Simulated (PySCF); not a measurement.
One formula, C5H10O3Si, several structures.

PySCF, CAM-B3LYP/def2-SVPD, density fitting, gas phase; each molecule at its own PBE0-D3(BJ)/def2-SVP geometry, one conformer. Singlet excitations by full TDDFT with frozen cores, triplets by Tamm–Dancoff TDDFT and ionisation energies by ΔSCF, from the lowest of the holes tried. 

Torsions of the conformers computed, which needn't be the lowest (atom-mapped SMILES):
- `[CH3:1][C:2]#[C:3][Si:4]([OH:5])([OH:6])[O:7][CH2:8][CH3:9]`: C3–Si4–O7–C8 53°, Si4–O7–C8–C9 -165°, H–O5–Si4–C3 52°, H–O6–Si4–C3 65°
- `[CH:1]#[C:2][Si@@H:3]([O:4][CH3:5])[O:6][CH2:7][O:8][CH3:9]`: C2–Si3–O4–C5 -35°, C2–Si3–O6–C7 -39°, Si3–O6–C7–O8 -51°, O6–C7–O8–C9 -68°

The conformers of `C=CCO[SiH2]OC(C)=O`, `CC(=O)O[Si@@H]1CCCO1`, `C=C[Si]1(OC)OCCO1` and `C=CC[Si]1(O)OCCO1` aren't listed.

Reference: `C=CCO[SiH2]OC(C)=O`, with HOMO energy -9.12 eV, LUMO energy 0.97 eV, lowest singlet excitation 5.88 eV, lowest triplet excitation 4.37 eV, mean polarisability 97.0 au and vertical ionisation energy 9.97 eV.

Changes against it:

```
          molecule  Δ electronic energy (kcal/mol)  Δ HOMO energy (eV)  Δ LUMO energy (eV)  Δ lowest singlet excitation (eV)  Δ lowest triplet excitation (eV)  Δ mean polarisability (au)  Δ vertical ionisation energy (eV)
 C=C[Si]1(OC)OCCO1                           -15.0               -0.08               -0.48                             +0.72                             -0.14                        -7.5                              -0.04
 C=CC[Si]1(O)OCCO1                           -30.8               +0.55               -0.18                             +1.00                             -0.14                        -7.8                              -0.61
C#C[Si@@H](OC)OCOC                           +42.9               -0.28               -0.18                             +0.08                             +0.53                        -3.7                              +0.16
```

Rows whose labels were lost:

```tsv
row	Δ electronic energy (kcal/mol)	Δ HOMO energy (eV)	Δ LUMO energy (eV)	Δ lowest singlet excitation (eV)	Δ lowest triplet excitation (eV)	Δ mean polarisability (au)	Δ vertical ionisation energy (eV)
P	-23.4	-0.07	-0.21	+0.10	+0.57	-2.1	-0.02
Q	-28.5	-0.40	+0.06	+0.01	+1.03	-7.7	+0.30
```

Question: Which row belongs to which of `CC(=O)O[Si@@H]1CCCO1` and `CC#C[Si](O)(O)OCC`?

Answer: P = `CC#C[Si](O)(O)OCC` and Q = `CC(=O)O[Si@@H]1CCCO1`. P and Q are told apart most clearly by the mean polarisability (-2.1 against -7.7 au).

Question: Which row has the smallest HOMO–LUMO gap and which the largest, and does the HOMO or the LUMO shift more there?

Answer: Smallest, counted from the reference: `C=CC[Si]1(O)OCCO1`, -0.73 eV (HOMO +0.55, LUMO -0.18), the larger shift being that of the HOMO. Largest: Q, +0.46 eV (HOMO -0.40, LUMO +0.06), the larger shift being that of the HOMO.

Run times: 6 timed runs behind this (TDDFT CAM-B3LYP/def2-SVPD; inputs of 19 atoms) took 6.7 to 9.5 min of wall time each (median 8.7 min), on one thread of Arm Neoverse V1 or Arm Neoverse V2. The hosts were shared, so the times are rough.
